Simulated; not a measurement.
Question: The astatine anion At-, [Rn], held by a Watson sphere: a shell of charge +1 at radius R that stands for the Madelung well of a crystal (potential energy -1/R inside, -1/r outside, in hartree with lengths in bohr). Calculated with a radial shooting solver on a logarithmic mesh with Libxc functionals: scalar-relativistic Kohn-Sham, PBE, spin-polarised, spherical densities, finite nucleus; Fermi nuclear charge, rms radius of each element as measured or else 0.836 A^(1/3) + 0.57 fm. Response by self-consistent Sternheimer equations with the Hartree and adiabatic LDA kernel, the relativistic mass of each level held fixed and spin-orbit coupling left out. The sphere does not respond.

R (bohr)  e(5d) (eV)  e(6s) (eV)  e(6p) (eV)  <r> 6p (bohr)  sum of <r^2> (bohr^2)  X-ray form factor at sin(theta)/lambda = 0.2 1/angstrom  alpha (bohr^3)
2.73         -39.067     -19.456      -7.144          2.647                  85.04                                                   71.526           45.07
2.85         -38.947     -19.301      -7.044          2.662                  85.65                                                   71.514           46.44
4.57         -37.545     -17.558      -5.474          2.808                  92.10                                                   71.473           68.30
5.38         -36.966     -16.936      -4.838          2.839                  93.70                                                   71.477           77.29
5.53         -36.866     -16.832      -4.732          2.843                  93.92                                                   71.478           78.77
5.69         -36.763     -16.725      -4.622          2.847                  94.14                                                   71.479           80.29

Estimate the row for R = 4.94 bohr.

Answer: e(5d) (eV) -37.272; e(6s) (eV) -17.261; e(6p) (eV) -5.171; <r> 6p (bohr) 2.824; sum of <r^2> (bohr^2) 92.92; X-ray form factor at sin(theta)/lambda = 0.2 1/angstrom 71.475; alpha (bohr^3) 72.61.

Time and hardware: 7 timed runs behind this took 0.49 to 0.63 s of wall time each (median 0.55 s), on one thread (processor not recorded).
